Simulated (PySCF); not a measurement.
lead atom (Pb), triplet (core potentials on Pb).

The PySCF input:
```python
from pyscf import gto, scf, dft

mol = gto.M(
    atom='''
Pb    0.000000    0.000000    0.000000
''',
    basis='def2-svp',
    ecp={'Pb': 'def2-svp'},
    charge=0,
    spin=2,
    verbose=4,
)

mf = dft.UKS(mol)
mf.xc = 'camb3lyp'
mf = mf.density_fit(auxbasis='def2-universal-jkfit')
mf.kernel()
```

Question: Give the total energy at the level DF-CAMB3LYP/def2-SVP.

Answer: -192.8002 Eh

Question: What is the computed HOMO energy (DF-CAMB3LYP/def2-SVP)?

Answer: -5.78 eV

Question: What number of basis functions does DF-CAMB3LYP/def2-SVP give?

Answer: 26

Question: Estimate the <S^2> that DF-CAMB3LYP/def2-SVP returns for this input.

Answer: 2.003

These values belong to the state on which the SCF converged, which isn't shown to be the lowest.
